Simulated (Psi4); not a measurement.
The Psi4 input:
```
memory 2 GB

molecule mol {
0 1
  O     2.023648   -0.101964   -0.022196
  C     0.841292   -0.042389   -0.009227
  O     0.025280   -1.109066    0.060159
  C    -1.329230   -0.704059    0.056644
  C    -1.252658    0.834151   -0.028325
  O     0.135297    1.100975   -0.061921
  H    -1.804684   -1.055102    0.976343
  H    -1.829133   -1.152343   -0.806069
  H    -1.710429    1.232215   -0.937789
  H    -1.685980    1.329456    0.844623
}

set basis sto-3g
set reference rhf

energy('mp2.5')
print_variables()
```

### Question
Estimate the number of basis functions that MP2.5/STO-3G (Psi4 1.11) returns for this input.

### Answer
34

### Question
Estimate the MP2 correlation energy that MP2.5/STO-3G returns for this input.

### Answer
-0.2859 Eh

### Question
Estimate the total energy that MP2.5/STO-3G returns for this input.

### Answer
-336.3930 Eh

### Question
Give the nuclear repulsion energy at the level MP2.5/STO-3G.

### Answer
247.4816 Eh
